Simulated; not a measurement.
Reaction (formal loss of a carbene): `FCB(Cl)O[SiH3]` → `[SiH3]OBCl` + `[CH]F`

Calculated with an electronic-structure code (gas phase, PBE0-D4/def2-TZVP geometries, no zero-point term in ΔE). CCSD(T)/CBS adds triple-zeta CCSD(T) − MP2 to the extrapolated MP2 energy (def2 sets, frozen cores). This one scheme is used for every species. Functionals use def2-TZVPP. One conformer a species, not always the lowest.

`FCB(Cl)O[SiH3]`:

Z-matrix (Å, degrees):
```
C
B 1 1.572
F 1 1.382 2 112.8
H 1 1.098 2 110.1 3 121.5
H 1 1.098 2 110.1 3 -121.5
O 2 1.332 1 122.8 3 -0.1
Cl 2 1.780 1 116.4 3 179.9
Si 6 1.666 2 133.8 1 -180.0
H 8 1.482 6 109.6 2 60.4
H 8 1.482 6 109.5 2 -60.9
H 8 1.479 6 105.9 2 179.8
```

`[SiH3]OBCl`:

Cartesian coordinates in Å:
```
Si 0.948 0.179 0.729
O -0.066 -0.774 -0.191
B -1.143 -0.499 -0.930
Cl -1.744 1.162 -1.066
H 0.176 0.834 1.810
H 1.957 -0.741 1.298
H 1.600 1.193 -0.134
H -1.728 -1.355 -1.516
```

`[CH]F`:

```xyz
3

C    -0.311    0.380   -0.136
F     0.974    0.195   -0.213
H    -0.662   -0.575    0.349
```

| species | PBE-D4 energy (Eh) |
| --- | --- |
| `FCB(Cl)O[SiH3]` | -990.36751 |
| `[SiH3]OBCl` | -851.89121 |
| `[CH]F` | -138.31870 |

Q: Work out ΔE.

A: ΔE = (-851.89121) + (-138.31870) − (-990.36751) = 0.15760 Eh = +98.9 kcal/mol. CCSD(T)/CBS gives +94.6 kcal/mol.

Largest T1 diagnostic among the species: 0.018.

The D4 term adds +2.6 kcal/mol with B3LYP and +1.5 kcal/mol with PBE0; it sums over pairs of atoms, weighted by their polarisabilities, and B3LYP, whose exchange is more repulsive, gets the larger term. In def2-TZVPP, CCSD(T) changes the Hartree–Fock value by +9.2 kcal/mol (the triples alone add +0.5 kcal/mol) and MP2 changes it by +15.6 kcal/mol. From PBE to PBE0 (25 % exact exchange), in def2-TZVPP and without D4, ΔE moves by +2.3 kcal/mol.

B3LYP here is the variant with VWN-RPA as its local correlation; programs differ in this.

Wall-clock times of runs on species here (3 to 11 atoms): PBE-D4/def2-TZVPP single point (3 runs), 0.75 to 3.8 s each on 2 to 4 threads; PBE0-D4/def2-TZVPP single point (3 runs), 0.71 to 4.2 s each on 2 to 4 threads; PBE0-D4/def2-TZVP relaxation (3 runs), 6 to 48 s each on 2 to 4 threads; PBE0-D4/def2-TZVP vibrational analysis (2 runs), 5.5 s to 3.2 min each on 2 threads. The processor was Arm Neoverse V2 (where recorded). Some hosts were shared, so the times are rough. The program was a development build.
